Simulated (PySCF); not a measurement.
**Structure from 2D NMR**

Compound of formula C$_{4}$H$_{11}$N$_{2}$P. Correlations simulated from computed shifts and the bond graph:

HSQC (one-bond C–H):
```tsv
δH	δC
2.88	62.0
2.62	39.9
```

HMBC (two and three bonds, from the bond graph):
```tsv
δH	δC
6.05	62.0, 39.9
2.88	62.0, 39.9
2.62	62.0
```

[PySCF 2.14: coordinates at the GFN2-xTB level; shielding tensors at PBE0/pcSseg-1 (GIAO); averaged over atoms made equivalent by symmetry, fast rotation or ring inversion; single conformer; relativity neglected; gas phase]

δ = σ(ref) − σ, references computed at the same level: TMS for $^{1}$H, $^{13}$C.

Exchangeable hydrogens are left out of these lists.

**Question.** Work out the connectivity.

**Answer.** SMILES CN1CCN(C)P1.

Numbering as in the mapped SMILES `[CH3:1][N:2]1[CH2:3][CH2:4][N:5]([CH3:6])[PH:7]1`. Each H is labelled by its parent atom.

- δC 62.0 is C3/C4, an sp3 CH2 bonded to N (δH 2.88).
- δC 39.9 is C1/C6, a methyl carbon bonded to N (δH 2.62).

The data come from this structure; uniqueness wasn't tested.

Shifts are as computed. Against solution values, carbons near 30 ppm lie about +3 ppm off and those near 130 ppm about +5 ppm. Of 1211 compounds with measured shifts, 218 miss one by over three times the rms of a fit or turn the order of signals round; such compounds aren't used in these exercises.

Cost: the PBE0/pcSseg-1 NMR shielding run behind this (18 atoms in its input) took 27 s on one thread of Arm Neoverse V1, with a peak memory of 0.82 GiB. The host was shared with other jobs.
